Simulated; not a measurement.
Results of a calculation; reference values are marked as such.
The francium anion Fr- inside a hard spherical wall (all orbitals vanish at R), configuration held at [Rn] 7s2 and not refilled when levels cross. Code: a radial shooting solver on a logarithmic mesh with Libxc functionals. Model: scalar-relativistic Kohn-Sham, PBE, spin-polarised, spherical densities, finite nucleus; Fermi nuclear charge, rms radius 5.6951 fm. Eigenvalues in eV for spin up, with the zero of energy where the potential of the charges vanishes at infinity; a dash marks a level that is unbound or too diffuse for the functional's potential to be trusted. A positive occupied level is held by the wall or, in an anion where self-interaction has pushed it up, behind a barrier. The pressure on the wall is -dE/dV.

R (bohr)  E (hartree)  kinetic (hartree)    e(5d)    e(6s)   e(6p)   e(7s)  e(7p, empty)  e(6d, empty)  pressure (GPa)
15        -24248.4195          27892.355  -53.613  -24.396  -8.206   0.995         2.083         2.710          0.0185
10        -24248.3858          27892.482  -52.254  -23.045  -6.892   2.131         4.015         4.410           0.419
4         -24246.3012          27900.268  -37.395  -10.368   5.580  30.498        44.508        23.712             350
3.5       -24244.5583          27906.480  -30.501   -4.631  12.278  48.396        66.854        34.014             939
3         -24240.8130          27919.195  -19.882    5.363  24.787  81.636        106.65        52.898            2860
2         -24206.2524          28030.393   33.947   80.694  120.67  303.19        356.56        181.38           50900
1.5       -24114.0212          28300.991   130.04   266.96  340.16  730.69        817.43        434.52          365000

Run times: 7 timed runs behind this took 0.27 to 0.3 s of wall time each (median 0.28 s), on one thread (processor not recorded).
